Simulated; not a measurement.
Series SiMeX3: PBE0-D4/def2-TZVP single points on relaxed structures, gas phase. Binding counts from free atoms in the multiplicity of their measured ground term, without zero-point energy. The structures are stationary points that may keep the symmetry of their start.

| species | atoms | state | geometry | HOMO (eV) | LUMO (eV) | gap (eV) | binding per atom (eV) | point group (within 0.1 Å) |
| --- | --- | --- | --- | --- | --- | --- | --- | --- |
| SiMeF3 (CH3F3Si) | 8 | singlet | PBE-D4/def2-SVP | -10.55 | 0.67 | 11.22 | 4.36 | C3v |
| SiMe(OAc)3 (C7H12O6Si) | 26 | singlet | PBE-D4/def2-SVP | -8.09 | -0.24 | 7.84 | 4.62 | – |
| SiMe(NMe2)3 (C7H21N3Si) | 32 | singlet | r2SCAN-D4/def2-SVP | -5.89 | 0.83 | 6.72 | 4.00 | C3 |

(1) Estimate the rows for SiMe(OiPr)3 (C10H24O3Si) (singlet, PBE-D4/def2-SVP geometry).

(1) 
| species | atoms | state | geometry | HOMO (eV) | LUMO (eV) | gap (eV) | binding per atom (eV) | point group (within 0.1 Å) |
| --- | --- | --- | --- | --- | --- | --- | --- | --- |
| SiMe(OiPr)3 (C10H24O3Si) | 38 | singlet | PBE-D4/def2-SVP | -7.83 | 0.72 | 8.55 | 4.22 | – |

The gap (eV) runs from 6.72 (SiMe(NMe2)3) to 11.22 (SiMeF3).

Timing: 14 of the runs behind this (inputs of 8 to 38 atoms) took 1.6 to 88 s of wall time each (median 12 s), on 2 to 4 threads of various AMD EPYC and Arm Neoverse processors, plus one NVIDIA H100 GPU for 5 of the runs. The hosts and some GPUs were shared, so the times are rough. The program was a development build.
